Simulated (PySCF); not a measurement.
Isomers of CH7O2PSi2, mass 137.972 u with the commonest isotopes. Computed with PBE0-D3(BJ)/def2-SVP geometry optimisation, gas phase (PySCF 2.14.0). One conformer each, none proved a minimum here; rigid rotors.

**Question.** Order these by rotational constant C, largest first.
A. `[O:1]=[CH:2][O:3][SiH2:4][PH:5][SiH3:6]` with O1–C2–O3–Si4 1°, C2–O3–Si4–P5 -57°, O3–Si4–P5–Si6 94°
B. `[O:1]=[C:2]([OH:3])[SiH2:4][SiH2:5][PH2:6]` with O1–C2–O3–H 0°, O1–C2–Si4–Si5 2°, C2–Si4–Si5–P6 60°, Si4–Si5–P6–H -74° and -168°
C. `[O:1]=[C:2]([OH:3])[Si@H:4]([SiH3:5])[PH2:6]` with O1–C2–O3–H 0°, O1–C2–Si4–Si5 -52°, C2–Si4–P6–H -73° and -167°

**Answer.** A (1054 MHz), C (886.6 MHz), B (836.8 MHz).

**Question.** Order these by radius of gyration √(Σ m r²/M), smallest first.
A. `[O:1]=[C:2]([OH:3])[SiH2:4][SiH2:5][PH2:6]` with O1–C2–O3–H 0°, O1–C2–Si4–Si5 2°, C2–Si4–Si5–P6 60°, Si4–Si5–P6–H -74° and -168°
B. `[O:1]=[CH:2][O:3][SiH2:4][PH:5][SiH3:6]` with O1–C2–O3–Si4 1°, C2–O3–Si4–P5 -57°, O3–Si4–P5–Si6 94°
C. `[O:1]=[C:2]([OH:3])[Si@H:4]([SiH3:5])[PH2:6]` with O1–C2–O3–H 0°, O1–C2–Si4–Si5 -52°, C2–Si4–P6–H -73° and -167°

**Answer.** B (1.938 Å), C (2.084 Å), A (2.155 Å).

**Question.** Order these by out-of-plane moment Σ m c² = (Ia + Ib − Ic)/2, smallest first.
A. `[O:1]=[C:2]([OH:3])[Si@H:4]([SiH3:5])[PH2:6]` with O1–C2–O3–H 0°, O1–C2–Si4–Si5 -52°, C2–Si4–P6–H -73° and -167°
B. `[O:1]=[C:2]([OH:3])[SiH2:4][SiH2:5][PH2:6]` with O1–C2–O3–H 0°, O1–C2–Si4–Si5 2°, C2–Si4–Si5–P6 60°, Si4–Si5–P6–H -74° and -168°
C. `[O:1]=[CH:2][O:3][SiH2:4][PH:5][SiH3:6]` with O1–C2–O3–Si4 1°, C2–O3–Si4–P5 -57°, O3–Si4–P5–Si6 94°

**Answer.** A (29.10 u·Å²), B (37.04 u·Å²), C (38.65 u·Å²).

```tsv
SMILES	point group	Ia (u·Å²)	Ib (u·Å²)	Ic (u·Å²)	κ	μa (D)	μb (D)	μc (D)
O=C(O)[SiH2][SiH2]P	C1	179.53	498.50	603.96	-0.82	0.98	0.35	0.27
O=CO[SiH2]P[SiH3]	C1	195.30	361.56	479.55	-0.55	0.86	0.83	0.72
O=C(O)[Si@H]([SiH3])P	C1	302.54	325.66	569.99	0.70	0.35	1.10	0.35
```

Cost: 3 timed runs behind this (PBE0-D3(BJ)/def2-SVP geometry optimisation; inputs of 13 atoms) needed 96 s to 2 min of wall time each, on one thread of Arm Neoverse V1 or Arm Neoverse V2. The hosts were shared with other jobs, which can slow a run.
